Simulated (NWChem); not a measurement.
|  | SMILES | formula | geometry optimised at |
|---|---|---|---|
| A | N#CO[Si@H](N)F | CH3FN2OSi | PBE0/def2-SVP |
| B | [CH3][Ga]([CH3])[F] | C2H6FGa | PBE-D3(BJ)/def2-SVP |
| C | N[SiH]1COC1 | C2H7NOSi | PBE0/def2-SVP |
| D | C/C(F)=C(\F)Cl | C3H3ClF2 | PBE0/def2-SVP |

### Question
Rank by dipole moment, lowest first, as NWChem gives it at B3LYP/6-31G*. Flexible species stand in one conformer each, which need not be the lowest.

### Answer
D (1.77 D), B (2.67 D), C (3.11 D), A (6.47 D)
